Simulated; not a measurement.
Calculated with an electronic-structure code (gas phase, PBE0-D4/def2-TZVP geometries, no zero-point term in ΔE). CCSD(T)/CBS is the MP2 limit (def2-TZVPP, def2-QZVPP) plus CCSD(T) − MP2 in def2-TZVPP, frozen cores. Functionals use def2-TZVPP. B3LYP here is the variant with VWN-RPA as its local correlation; programs differ in this. HSE06 is defined as in plane-wave codes. For Ge, Se outer-core shells are correlated without core-valence functions, which leaves a few kJ/mol of doubt a bond. Scalar relativity is left out up to krypton. Each species was taken in one conformer, which may not be the lowest.

Consider the ligand exchange at a Ge–N bond: `[CH3][GeH]([F])[NH]C(C)(C)C` + H₂Se → `[CH3][GeH]([F])[SeH]` + `CC(C)(C)N`.

```tsv
level	ΔE (kJ/mol)	difference from CCSD(T)/CBS
LDA (SPW92)	-39.1	-1.4
PBE-D4	-47.5	-9.8
revPBE-D4	-44.5	-6.8
BLYP-D4	-41.1	-3.4
B97M-V	-41.1	-3.4
PBE0-D4	-46.9	-9.2
B3LYP-D4	-41.5	-3.8
r2SCANh-D4	-45.2	-7.5
HSE06-D4	-47.6	-9.9
BHLYP-D4	-41.6	-3.9
CAM-B3LYP-D4	-36.3	1.4
ωB97M-V	-39.5	-1.8
PBE-QIDH	-44.5	-6.8
PBE	-54.3	-16.6
revPBE	-60.1	-22.4
BLYP	-54.0	-16.3
r2SCAN	-47.8	-10.1
PBE0	-53.1	-15.4
B3LYP	-51.7	-14.0
r2SCAN0	-48.5	-10.8
HSE06	-53.5	-15.8
BHLYP	-48.6	-10.9
CAM-B3LYP	-42.8	-5.1
LC-ωPBE	-42.3	-4.6
RPA@PBE/def2-TZVPP	-30.2	7.5
HF/def2-SVP	-38.9	-1.2
MP2/def2-SVP	-25.5	12.2
CCSD/def2-SVP	-25.2	12.5
CCSD(T)/def2-SVP	-23.5	14.2
HF/def2-TZVPP	-49.3	-11.6
MP2/def2-TZVPP	-35.8	1.9
SCS-MP2/def2-TZVPP	-35.7	2.0
CCSD/def2-TZVPP	-35.5	2.2
CCSD(T)/def2-TZVPP	-33.9	3.8
HF/def2-QZVPP	-49.5	-11.8
MP2/def2-QZVPP	-38.0	-0.3
SCS-MP2/def2-QZVPP	-37.7	0.0
HF/CBS(def2)	-49.5	-11.8
MP2/CBS(def2)	-39.5	-1.8
CCSD/CBS(def2)	-39.2	-1.5
CCSD(T)/CBS	-37.7	0
```

Largest T1 diagnostic among the species: 0.011.

At CCSD(T), def2-SVP lies +14.2 kJ/mol from the extrapolated value and def2-TZVPP +3.8 kJ/mol. Leaving LDA and LC-ωPBE aside and taking each functional with its dispersion term where it has one, the values spread over 11.3 kJ/mol, from HSE06-D4 to CAM-B3LYP-D4. LDA lies +15.2 kJ/mol from PBE without D4. The D4 term adds +10.1 kJ/mol with B3LYP and +6.3 kJ/mol with PBE0; it sums over pairs of atoms, weighted by their polarisabilities, and B3LYP, whose exchange is more repulsive, gets the larger term.

CCSD(T)/CBS has its own doubt, a few kJ/mol and more with outer-core shells, so smaller differences from it don't rank the levels.

Wall-clock times of runs on species here (3 to 22 atoms): revPBE-D4/def2-TZVPP single point (4 runs), 0.45 to 3.2 s each on 2 to 6 threads, plus one NVIDIA H100 GPU for one of the runs; BHLYP-D4/def2-TZVPP single point (4 runs), 0.55 to 6 s each on 2 to 6 threads, plus one NVIDIA H100 GPU for one of the runs; CCSD(T)/def2-SVP single point (4 runs), 0.51 to 12 s each on 2 to 6 threads, plus one NVIDIA H100 GPU for one of the runs; PBE0-D4/def2-TZVP vibrational analysis (3 runs), 4.5 s to 5.1 min each on 2 to 4 threads. They ran on AMD EPYC 7R13 or Arm Neoverse V1 (where recorded). Some hosts and some GPUs were shared, and the program was a development build.
